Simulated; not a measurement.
Ideal-gas functions of `[GaH2][NH][SiH2]Br` at 500 K and 1 bar, from a frequency run at PBE0-D4/def2-TZVP.

Molar mass 196.76 g/mol, point group C1 (symmetry number 1), electronic degeneracy 1, moments of inertia 76.878, 835.449, 879.924 u Å². Harmonic wavenumbers (cm⁻¹, unscaled): 34, 144, 161, 237, 411, 473, 518, 539, 615, 662, 726, 784, 872, 925, 946, 1146, 2008, 2021, 2240, 2260, 3603.

Use S(trans) = R[1.5 ln M + 2.5 ln T − 1.1517]; rotational temperatures θ = 24.2544 K / I; S(rot) = R[ln(√π/σ · √(T³/θAθBθC)) + 1.5]; for each mode x = 1.438777 ν̃/T, S = R[x/(eˣ − 1) − ln(1 − e⁻ˣ)] and H = RT x/(eˣ − 1); 1 cm⁻¹ = 0.0119627 kJ/mol; R = 8.31446 J/(mol·K).

Problem. By hand: the entropy, in J/(mol·K).

Solution. Translation 185.5. Rotation: θ = 0.3155, 0.029, 0.0276 K, giving 129.2. Vibration, mode by mode: 27.64, 15.70, 14.79, 11.66, 7.39, 6.36, 5.72, 5.45, 4.58, 4.11, 3.55, 3.12, 2.55, 2.26, 2.16, 1.37, 0.17, 0.17, 0.10, 0.09, 0.00, in all 118.9. Electronic 0.0. Sum 433.6 J/(mol·K).

Problem. By hand: H − E and G − E in kJ/mol, counted from the electronic energy.

Solution. Zero-point energy ½ × 21325 × 0.0119627 = 127.6; thermal vibration 29.7; translation, rotation and pV give 4 RT = 16.6. H − E = 173.9 kJ/mol, and G − E = 173.9 − 500 × 433.6/1000 = -42.9 kJ/mol.

Vibration gives 27 % of the entropy, 43.3 J/(mol·K) of it from the modes under 150 cm⁻¹: soft modes count most, and the harmonic formula is weakest for them. The sum counts one conformer and one mirror image; others add a mixing term.

Wall times of runs on this molecule (9 atoms): PBE0-D4/def2-TZVP relaxation, 1.9 min; PBE0-D4/def2-TZVP vibrational analysis, 3.1 min. They ran on 4 threads of Arm Neoverse V2. The hosts were shared with other jobs. The program was a development build.
